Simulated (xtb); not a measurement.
xtb input (GFN2-xTB):

```bash
xtb mol.xyz --gfn 2 --ohess tight --chrg 0 --uhf 1
```
mol.xyz:
```
3

Lu     0.69625352    -0.02101277     0.84444249
Cl     1.01100623     0.28252147    -1.46028588
Cl    -1.71005676    -0.30358964     0.67784589
```

Output:

```
-----------------------------------------------------------
     |                   =====================                   |
     |                           x T B                           |
     |                   =====================                   |
     |                         S. Grimme                         |
     |          Mulliken Center for Theoretical Chemistry        |
     |                    University of Bonn                     |
      -----------------------------------------------------------

   xtb is free software: you can redistribute it and/or modify it under
   the terms of the GNU Lesser General Public License as published by
   the Free Software Foundation, either version 3 of the License, or
   (at your option) any later version.

   xtb is distributed in the hope that it will be useful,
   but WITHOUT ANY WARRANTY; without even the implied warranty of
   MERCHANTABILITY or FITNESS FOR A PARTICULAR PURPOSE.  See the
   GNU Lesser General Public License for more details.

   Cite this work as:
   * C. Bannwarth, E. Caldeweyher, S. Ehlert, A. Hansen, P. Pracht,
     J. Seibert, S. Spicher, S. Grimme, WIREs Comput. Mol. Sci., 2020, 11,
     e01493. DOI: 10.1002/wcms.1493

   for GFN2-xTB:
   * C. Bannwarth, S. Ehlert and S. Grimme., J. Chem. Theory Comput., 2019,
     15, 1652-1671. DOI: 10.1021/acs.jctc.8b01176
   for GFN1-xTB:
   * S. Grimme, C. Bannwarth, P. Shushkov, J. Chem. Theory Comput., 2017,
     13, 1989-2009. DOI: 10.1021/acs.jctc.7b00118
   for GFN0-xTB:
   * P. Pracht, E. Caldeweyher, S. Ehlert, S. Grimme, ChemRxiv, 2019, preprint.
     DOI: 10.26434/chemrxiv.8326202.v1
   for GFN-FF:
   * S. Spicher and S. Grimme, Angew. Chem. Int. Ed., 2020, 59, 15665-15673.
     DOI: 10.1002/anie.202004239

   for ALPB and GBSA implicit solvation:
   * S. Ehlert, M. Stahn, S. Spicher, S. Grimme, J. Chem. Theory Comput.,
     2021, 17, 4250-4261. DOI: 10.1021/acs.jctc.1c00471

   for ddCOSMO and CPCM-X implicit solvation:
   * M. Stahn, S. Ehlert, S. Grimme, J. Phys. Chem. A,
     2023, XX, XXXX-XXXX. DOI: 10.1021/acs.jpca.3c04382

   for DFT-D4:
   * E. Caldeweyher, C. Bannwarth and S. Grimme, J. Chem. Phys., 2017,
     147, 034112. DOI: 10.1063/1.4993215
   * E. Caldeweyher, S. Ehlert, A. Hansen, H. Neugebauer, S. Spicher,
     C. Bannwarth and S. Grimme, J. Chem. Phys., 2019, 150, 154122.
     DOI: 10.1063/1.5090222
   * E. Caldeweyher, J.-M. Mewes, S. Ehlert and S. Grimme, Phys. Chem. Chem. Phys.
     2020, 22, 8499-8512. DOI: 10.1039/D0CP00502A

   for sTDA-xTB:
   * S. Grimme and C. Bannwarth, J. Chem. Phys., 2016, 145, 054103.
     DOI: 10.1063/1.4959605

   in the mass-spec context:
   * V. Asgeirsson, C. Bauer and S. Grimme, Chem. Sci., 2017, 8, 4879.
[...]
molecular quadrupole (traceless):
                xx          xy          yy          xz          yz          zz
 q only:       -2.649      -1.434       2.172       6.564       1.000       0.477
  q+dip:       -3.099      -1.497       3.903       4.861       1.158      -0.804
   full:       -4.245      -1.879       6.631       3.855       1.536      -2.386

           -------------------------------------------------
          |                Geometry Summary                 |
           -------------------------------------------------

      molecular mass/u    :      245.8726901
   center of mass at/Å    :        0.3802563      -0.0207506       0.4964020
  moments of inertia/u·Å² :        0.1310561E+03   0.2152794E+03   0.3463355E+03
rotational constants/cm⁻¹ :        0.1286291E+00   0.7830584E-01   0.4867429E-01

 * 2 selected distances

     #   Z          #   Z                                           value/Å
     1  71 Lu       2  17 Cl                                      2.3736771 (max)
     1  71 Lu       3  17 Cl                                      2.3733108 (min)

 * 1 distinct bonds (by element types)

   Z      Z             #   av. dist./Å        max./Å        min./Å
  17 Cl  71 Lu          2     2.3734940     2.3736771     2.3733108

           -------------------------------------------------
          |               Frequency Printout                |
           -------------------------------------------------
 projected vibrational frequencies (cm⁻¹)
eigval :       -0.00    -0.00     0.00     0.00     0.00     0.00
eigval :       93.29   208.82   217.64
 reduced masses (amu)
   1: 36.40   2:167.96   3: 48.46   4:122.70   5: 61.47   6:129.02   7: 57.16   8: 60.46
   9: 53.98
 IR intensities (km·mol⁻¹)
   1:  1.27   2:  0.35   3:  0.91   4:  0.01   5:  0.39   6:  0.42   7: 12.48   8: 56.07
   9: 19.71
 Raman intensities (Ä⁴*amu⁻¹)
   1:  0.00   2:  0.00   3:  0.00   4:  0.00   5:  0.00   6:  0.00   7:  0.00   8:  0.00
   9:  0.00
 output can be read by thermo (or use thermo option).
 writing <g98.out> molden fake output.
 recommended (thermochemical) frequency scaling factor: 1.0
           -------------------------------------------------
          |             Thermodynamic Functions             |
           -------------------------------------------------

c2v symmetry found (for desy threshold:  0.10E+00) used in thermo

          ...................................................
          :                      SETUP                      :
          :.................................................:
          :  # frequencies                           3      :
          :  # imaginary freq.                       0      :
          :  linear?                             false      :
          :  only rotor calc.                    false      :
          :  symmetry                              c2v      :
          :  rotational number                       2      :
          :  scaling factor                  1.0000000      :
          :  rotor cutoff                   50.0000000 cm⁻¹ :
          :  imag. cutoff                  -20.0000000 cm⁻¹ :
          :.................................................:
Note: The following floating-point exceptions are signalling: IEEE_UNDERFLOW_FLAG IEEE_DENORMAL
normal termination of xtb

    mode    ω/cm⁻¹     T·S(HO)/kcal·mol⁻¹    T·S(FR)/kcal·mol⁻¹   T·S(vib)
   ------------------------------------------------------------------------
       1     93.29    -1.07031 ( 92.38%)    -0.87155 (  7.62%)    -1.05516
       2    208.82    -0.61239 ( 99.67%)    -0.63298 (  0.33%)    -0.61246
       3    217.64    -0.58993 ( 99.72%)    -0.62073 (  0.28%)    -0.59002
   ------------------------------------------------------------------------

   temp. (K)  partition function   enthalpy   heat capacity  entropy
                                   cal/mol     cal/K/mol   cal/K/mol   J/K/mol
 298.15  VIB   6.68                 1147.232      5.517      7.572
         ROT  0.119E+06              888.752      2.981     26.212
         INT  0.798E+06             2035.984      8.498     33.785
         TR   0.373E+28             1481.254      4.968     42.380
         TOT                        3517.2379    13.4664    76.1651   318.6749

       T/K    H(0)-H(T)+PV         H(T)/Eh          T*S/Eh         G(T)/Eh
   ------------------------------------------------------------------------
    298.15    0.560508E-02    0.678916E-02    0.361885E-01   -0.293993E-01
   ------------------------------------------------------------------------

         :::::::::::::::::::::::::::::::::::::::::::::::::::::
         ::                  THERMODYNAMIC                  ::
         :::::::::::::::::::::::::::::::::::::::::::::::::::::
         :: total free energy         -10.184149906775 Eh   ::
         ::.................................................::
         :: total energy              -10.154750559086 Eh   ::
         :: zero point energy           0.001184082069 Eh   ::
         :: G(RRHO) w/o ZPVE           -0.030583429758 Eh   ::
         :: G(RRHO) contrib.           -0.029399347689 Eh   ::
         :::::::::::::::::::::::::::::::::::::::::::::::::::::

optimized geometry written to: xtbopt.xyz

           -------------------------------------------------
          | TOTAL ENERGY              -10.154750559086 Eh   |
          | TOTAL ENTHALPY            -10.147961401668 Eh   |
          | TOTAL FREE ENERGY         -10.184149906775 Eh   |
          | GRADIENT NORM               0.000197107901 Eh/α |
          | HOMO-LUMO GAP               1.570059985198 eV   |
           -------------------------------------------------

------------------------------------------------------------------------
------------------------------------------------------------------------
 total:
 SCF:
 ANC optimizer:
 analytical hessian:
```
